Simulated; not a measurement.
Computed order of ionisation of radon. At each step one electron was removed from each of the four highest sub-shells of the ion before, moves of one valence electron (up to charge 6) and the configuration listed by NIST were tried, and the lowest configuration was kept. Code: a radial shooting solver on a logarithmic mesh with Libxc functionals. Model: scalar-relativistic Kohn-Sham, LDA (Slater exchange, Perdew-Wang correlation), spin-polarised, spherical densities, finite nucleus; Fermi nuclear charge, rms radius of each element as measured or else 0.836 A^(1/3) + 0.57 fm. Open shells are filled with parallel spins first.

| species | lowest configuration found | NIST configuration | margin to the next tried (eV) | IE (eV) | NIST IE (eV) | kind |
|---|---|---|---|---|---|---|
| Rn | [Rn] | same | - | 11.810 | 10.749 | exp. |
| Rn+ | [Hg] 6p5 | same | 15.023 | 20.142 | 19.0 | theory |
| Rn2+ | [Hg] 6p4 | same | 15.768 | 29.025 | 29 | semi-emp. |
| Rn3+ | [Hg] 6p3 | same | 16.600 | 40.726 | 37 | theory |
| Rn4+ | [Hg] 6p2 | same | 15.028 | 50.954 | 53 | theory |
| Rn5+ | [Hg] 6p1 | same | 16.417 | 61.438 | 64 | theory |
| Rn6+ | [Hg] | same | 18.037 | 92.001 | 88 | theory |
| Rn7+ | [Xe] 4f14 5d10 6s1 | same | 33.155 | 105.96 | 102 | theory |
| Rn8+ | [Xe] 4f14 5d10 | same | 34.616 | 156.90 | 154 | theory |
| Rn9+ | [Xe] 4f14 5d9 | same | 84.438 | 177.44 | 174 | theory |
| Rn10+ | [Xe] 4f14 5d8 | same | 85.708 | 198.49 | 195 | theory |
| Rn11+ | [Xe] 4f14 5d7 | same | 86.999 | 219.97 | 218 | theory |
| Rn12+ | [Xe] 4f14 5d6 | same | 88.313 | 241.83 | 240 | theory |
| Rn13+ | [Xe] 4f14 5d5 | same | 89.659 | 269.86 | 264 | theory |

Reference values: NIST Atomic Spectra Database (exp. = measured, semi-emp. = semi-empirical, theory = theoretical value adopted there). Open shells are spherical and high-spin; term and fine-structure splittings are not resolved. Spin-orbit splitting is averaged out at the scalar-relativistic level.

Beside tabulated values, note that scalar-relativistic runs lack spin-orbit coupling.

Time and hardware: 15 timed runs behind this took 0.2 to 2.8 s of wall time each (median 0.21 s), on one thread (processor not recorded).
